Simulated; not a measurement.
Kohn–Sham single points on `O=C(O)c1ccco1`.

```yaml
crystal:
  periodic: [false, false, false]
  atoms:
    - {symbol: O, position_ang: [2.395061, -0.388263, 1.043246]}
    - {symbol: C, position_ang: [1.208623, -0.321072, 1.240722]}
    - {symbol: O, position_ang: [0.649253, -0.481915, 2.448976]}
    - {symbol: C, position_ang: [0.234563, -0.056533, 0.190745]}
    - {symbol: C, position_ang: [0.425827, 0.157068, -1.139943]}
    - {symbol: C, position_ang: [-0.861250, 0.362607, -1.694344]}
    - {symbol: C, position_ang: [-1.732483, 0.257695, -0.656418]}
    - {symbol: O, position_ang: [-1.085794, 0.004360, 0.490578]}
    - {symbol: H, position_ang: [1.379406, -0.649786, 3.060530]}
    - {symbol: H, position_ang: [1.380667, 0.161959, -1.639841]}
    - {symbol: H, position_ang: [-1.111705, 0.561728, -2.723653]}
    - {symbol: H, position_ang: [-2.805170, 0.337153, -0.586800]}
basis:
  gaussian: {orbitals: def2-TZVPP}
hamiltonian: {xc: {name: r2SCANh}, dispersion: d4}
output: {orbitals: {seedname: orbitals}}
```

```sh
$ dft run in.yaml --threads 2 --pin off --events-out ev --progress --plain --max-ram 32768MiB --backend cuda --devices 0, --max-vram 18GiB
```

Output, abridged:

```
Functional definition: r2SCANh
  name "r2SCANh"
  cite "Bursch, Neugebauer, Ehlert & Grimme, J. Chem. Phys. 156, 134105 (2022) doi:10.1063/5.0086040"
  cite "Furness, Kaplan, Ning, Perdew & Sun, J. Phys. Chem. Lett. 11, 8208 (2020) doi:10.1021/acs.jpclett.0c02405"
  cite "Furness, Kaplan, Ning, Perdew & Sun, J. Phys. Chem. Lett. 11, 9248 (2020) doi:10.1021/acs.jpclett.0c03077"
  parent r2scan
  parameter a = 0.1
  parameter k0 = 0.174
  parameter k1 = 0.065
  parameter a1 = 4.9479
  exchange = (1 - a)*r2scan_x(k0 = k0, k1 = k1, a1 = a1) + a*exact_x
  correlation = r2scan_c
1589 factors; their error is unknown
mean field evaluation 1: about -11378.7093 eV, gradient 7.4e1 eV
mean field evaluation 2: about -11370.1887 eV, gradient 9.9e1 eV
mean field evaluation 4: about -11388.8253 eV, gradient 7.9e0 eV
mean field evaluation 8: about -11388.9399 eV, gradient 3.1e-1 eV
mean field evaluation 16: about -11388.9280 eV, gradient 1.5e-3 eV
mean field -11388.92802258 eV, -418.5353851373 hartree, gradient 2.1e-5 eV, S^2 0.000000; 0 other end points of the search recorded, 0 dependent functions left out
reference -11388.92803273 eV, -418.5353855102 hartree; 29, 29 occupied and 275, 275 virtual orbitals, 1589 factors
Total energy: -11389.00755447 eV, -418.5383078803 hartree
```

It took 8 s on 2 threads of an AMD EPYC 7R13 on a shared host and a share of an NVIDIA H100 80 GB, with 0.87 GiB of host memory at the peak.

The same input with `hamiltonian: {xc: {name: B97M-V}}` (abridged; 11 s):

```
Functional definition: B97M-V
mean field evaluation 16: about -11393.9572 eV, gradient 6.3e-3 eV
mean field -11393.95720030 eV, -418.7202040094 hartree, gradient 3.6e-5 eV, S^2 0.000000
Total energy: -11393.95725811 eV, -418.7202061338 hartree
```

Changing it to `hamiltonian: {xc: {name: BHLYP}, dispersion: d4}` (abridged; 7.5 s):

```
Functional definition: BHLYP
mean field evaluation 16: about -11389.1023 eV, gradient 5.7e-4 eV
mean field -11389.10230516 eV, -418.5417899039 hartree, gradient 4.1e-5 eV, S^2 0.000000
Total energy: -11389.43141243 eV, -418.5538843728 hartree
```

Changing it to `hamiltonian: {xc: {name: CAM-B3LYP}, dispersion: d4}` (abridged; 10 s):

```
Functional definition: CAM-B3LYP
mean field evaluation 16: about -11390.7130 eV, gradient 8.0e-4 eV
mean field -11390.71302719 eV, -418.6009828466 hartree, gradient 5.2e-5 eV, S^2 0.000000
Total energy: -11390.96052126 eV, -418.6100780860 hartree
```

With the line `hamiltonian: {xc: {name: r2SCAN0}, dispersion: d4}` (abridged; 8.5 s):

```
Functional definition: r2SCAN0
mean field evaluation 16: about -11387.9059 eV, gradient 1.5e-3 eV
mean field -11387.90588232 eV, -418.4978221754 hartree, gradient 2.1e-5 eV, S^2 0.000000
Total energy: -11387.99313380 eV, -418.5010286082 hartree
```

The same input with `hamiltonian: {xc: {name: BLYP}, dispersion: d4}` (abridged; 8 s):

```
Functional definition: BLYP
mean field evaluation 16: about -11392.7594 eV, gradient 1.2e-2 eV
mean field -11392.75937434 eV, -418.6761847172 hartree, gradient 8.4e-5 eV, S^2 0.000000
Total energy: -11393.41864051 eV, -418.7004123024 hartree
```
